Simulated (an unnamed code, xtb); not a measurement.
One start, two levels: [trisilylamine]+ (intended: bonds 9 H–Si, 3 N–Si), reference geometry (rough parent molecule geometry).

```xyz
13

Si    -1.4384     0.8030     0.5570
N     -0.0794    -0.0665    -0.1069
Si     0.4300    -1.5579     0.6420
Si     0.9968     0.7452    -1.2145
H     -2.4265    -0.1862     0.9812
H     -1.0253     1.6229     1.7004
H     -1.9733     1.6549    -0.5027
H     -0.7745    -2.2737     1.0562
H      1.1722    -2.3199    -0.3598
H      1.2825    -1.2933     1.8053
H      1.9829     1.5514    -0.4879
H      1.6732    -0.2836    -2.0013
H      0.1799     1.6037    -2.0690
```
Charge +1, spin multiplicity 2.

With GFN2-xTB in xtb the first stationary point (saddle of order 3, 146i, 61i, 60i cm⁻¹; C3v, probably held by the symmetry of the start) lies 3.73 kcal/mol below the start; after following the imaginary mode down by a further 1.65 kcal/mol, the intended bonds are there; point group C3h.

What does PBE0/def2-TZVP, unrestricted as run in the unnamed code give from the same start?

The same connectivity: the first stationary point (saddle of order 3, 150i, 67i, 67i cm⁻¹; C3v, probably held by the symmetry of the start) lies 8.71 kcal/mol below the start; after following the imaginary mode down by a further 1.95 kcal/mol, the intended bonds are there; point group C3h.
Distances (Å): Si1–N2 1.811, Si1–H5 1.475, Si1–H6 1.482, Si1–H7 1.482, N2–Si3 1.811, N2–Si4 1.811, Si3–H8 1.482, Si3–H9 1.475, Si3–H10 1.482, Si4–H11 1.482, Si4–H12 1.482, Si4–H13 1.475; angles (°): N2–Si1–H5 106.8, N2–Si1–H6 103.5, N2–Si1–H7 103.6, H5–Si1–H6 114.5, H5–Si1–H7 114.5, H6–Si1–H7 112.4, Si1–N2–Si3 120.0, Si1–N2–Si4 120.0, Si3–N2–Si4 120.0, N2–Si3–H8 103.5, N2–Si3–H9 106.8, N2–Si3–H10 103.5, H8–Si3–H9 114.6, H8–Si3–H10 112.3 (the first ones only). GFN2-xTB: This xTB method has no spin polarisation; the multiplicity only sets the occupations.
PBE0: <S²> = 0.76. Bonds are judged by distance (1.2 times the sum of covalent radii, 1.32 for bridging hydrogen, 1.5 where pieces are held stiffly; atoms across a flat four-ring of two O, N, S or halogen bridges, and doubly bridged s-block atoms, are not joined).
